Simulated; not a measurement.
C3H12AsIn, charge +1, doublet, geometry from GFN2-xTB (such geometries of metal compounds can be far from the true shape) (a state made from the parent by changing its charge; the spin is typed, not shown lowest) (all electrons, no relativity). Base run: SVWN5/STO-3G.

Input for the program:
Input:
```yaml
crystal:
  periodic: [false, false, false]
  atoms:
    - {symbol: In, position_ang: [-0.01769784, 0.36759363, 0.89775129]}
    - {symbol: C, position_ang: [2.18799080, 1.16977293, 0.70122461]}
    - {symbol: H, position_ang: [2.76210586, 0.42379118, 1.23999753]}
    - {symbol: H, position_ang: [2.22758861, 2.15105131, 1.16173724]}
    - {symbol: H, position_ang: [2.39608785, 1.18612194, -0.36408780]}
    - {symbol: C, position_ang: [-0.98582131, -1.25084585, 2.09430197]}
    - {symbol: H, position_ang: [-1.95685272, -1.46855813, 1.64932627]}
    - {symbol: H, position_ang: [-1.10815503, -0.91613224, 3.12349966]}
    - {symbol: H, position_ang: [-0.34276915, -2.13023535, 2.05762486]}
    - {symbol: C, position_ang: [-0.68393802, 2.39536661, -0.09689251]}
    - {symbol: H, position_ang: [-0.51177652, 3.17973777, 0.63233389]}
    - {symbol: H, position_ang: [-1.73740560, 2.22377920, -0.29208272]}
    - {symbol: H, position_ang: [-0.09121499, 2.51145826, -0.99882864]}
    - {symbol: As, position_ang: [-0.10355377, -1.05252541, -1.83875029]}
    - {symbol: H, position_ang: [0.55474527, -2.35296501, -2.13200987]}
    - {symbol: H, position_ang: [0.36386285, -0.46921095, -3.12825232]}
    - {symbol: H, position_ang: [-1.38113689, -1.50334922, -2.45211569]}
basis:
  gaussian:
    orbitals: STO-3G
hamiltonian:
  xc: {name: SVWN5}
total_charge: 1
magnetization: {spin_polarized: true, initial_magnetization: 1}
```

Each row names what was changed in the base input (with any setting that the change needs).

```tsv
change	E (Eh)	<S^2>	core-seconds (rough)
base	-8005.05714	0.752	3
functional = pbe	-8014.18928	0.754	5
functional = hf	-8011.18892	0.853	6
functional = b3lyp; dispersion = d3bj	-8015.39055	0.761	5
functional = hse06	-8014.75146	0.764	6
functional = r2scan	-8015.56787	0.761	10
functional = revpbe	-8014.81352	0.754	4
functional = b3lyp	-8015.36666	0.761	5
functional = blyp	-8015.02321	0.754	4
functional = wB97X-V	-8014.91903	0.769	20
functional = wB97M-V	-8015.51189	0.764	20
functional = b3lyp5	-8014.93178	0.761	5
functional = B97M-V	-8014.89399	0.758	20
```

Total energies compare only within one method and basis.
